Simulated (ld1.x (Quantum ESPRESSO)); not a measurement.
**Which change was made? (U, TM)**

ld1.x (Quantum ESPRESSO) 7.5 input, shortened:

```
&input
   title='U', zed=92., rel=1, dft='PBE', iswitch=3,
   config='[Rn] 5f3 6d1.5 7s1.5 7p0'
 /
 &inputp
   pseudotype=2, tm=.true., lloc=0,
   nlcc=.false.
 /
4
6P  2  1   6.00   0.00  1.65  1.65  0.0
6D  3  2   1.50   0.00  3.25  3.25  0.0
5F  4  3   3.00   0.00  1.40  1.40  0.0
7S  1  0   1.50   0.00  2.60  2.60  0.0
 &test
   configts(1)='5f3 6p6 6d1.5 7s1.5 7p0'
 /
```

Cutoffs, loose and tight: the cutoffs (Ry, on a coarse ladder) from which the occupation-weighted sum of valence levels, in a spherical-Bessel basis at the reference potential, stays within 10 and 1 mRy of its value at 400 Ry. They do not see the model core or the augmentation charge, which bear on the density cutoff. Test errors are all-electron minus pseudo excitation energies from the reference, over the configurations 5f3 6p6 6d1 7s2 7p0; 5f3 6p6 6d1 7s1 7p0; 5f3 6p6 6d1 7s0 7p0; 5f3 6p6 6d1 7s1.5 7p0; 5f2 6p6 6d1 7s2 7p0; 5f2 6p6 6d0 7s0 7p0; 5f4 6p6 6d0 7s2 7p0; variants that change the core or the reference have their own tests.

The base gives: outcome: generated; cutoff, loose: 110 Ry; cutoff, tight: 140 Ry; bound ghosts: none; largest test error (meV): +515.

Task: After one change the result is: outcome: generated; cutoff, loose: 90 Ry; cutoff, tight: 100 Ry; bound ghosts: none; largest test error (meV): -272. Which change was it?
A. core correction a·sin(br)/r model core inside 1.42 bohr
B. all radii scaled by about 1.27 (s 3.30, p 2.10, d 4.12, f 1.78 bohr)
C. type PAW; waves now 7s (bound): rcut 2.25, rcutus 2.60 bohr; 7s channel at 0.25 Ry: rcut 2.25, rcutus 2.60 bohr; 6p (bound): rc 1.65 bohr; 7p (bound): rc 1.65 bohr; 6d (bound): rcut 2.85, rcutus 3.25 bohr; 6d channel at 0.6 Ry: rcut 2.85, rcutus 3.25 bohr; 5f (bound): rcut 1.20, rcutus 1.40 bohr; 5f channel at 1.25 Ry: rcut 1.20, rcutus 1.40 bohr; local potential all-electron potential smoothed inside 1.05 bohr (lloc = -1); core correction a·sin(br)/r model core, default radius (ld1.x builds one for every PAW set, though the input has nlcc=.false.); augmentation PSQ, inside the norm-conserving radii
D. wave 5f (bound): rc 1.40 bohr becomes 5f (bound): rc 1.86 bohr

Result: B. The others give: wave 5f (bound): rc 1.40 bohr becomes 5f (bound): rc 1.86 bohr → outcome: generated; cutoff, loose: 80 Ry; cutoff, tight: 100 Ry; bound ghosts: none; largest test error (meV): +586 | core correction a·sin(br)/r model core inside 1.42 bohr → outcome: generated; cutoff, loose: 110 Ry; cutoff, tight: 140 Ry; bound ghosts: none; largest test error (meV): -577 | type PAW; waves now 7s (bound): rcut 2.25, rcutus 2.60 bohr; 7s channel at 0.25 Ry: rcut 2.25, rcutus 2.60 bohr; 6p (bound): rc 1.65 bohr; 7p (bound): rc 1.65 bohr; 6d (bound): rcut 2.85, rcutus 3.25 bohr; 6d channel at 0.6 Ry: rcut 2.85, rcutus 3.25 bohr; 5f (bound): rcut 1.20, rcutus 1.40 bohr; 5f channel at 1.25 Ry: rcut 1.20, rcutus 1.40 bohr; local potential all-electron potential smoothed inside 1.05 bohr (lloc = -1); core correction a·sin(br)/r model core, default radius (ld1.x builds one for every PAW set, though the input has nlcc=.false.); augmentation PSQ, inside the norm-conserving radii → outcome: failed: invmat: error in DGETRF.

Time and hardware: 5 timed runs behind this (1 unconverged or failed) lasted 0.96 to 8.3 s of wall time each (median 5.6 s), on one thread (processor not recorded).
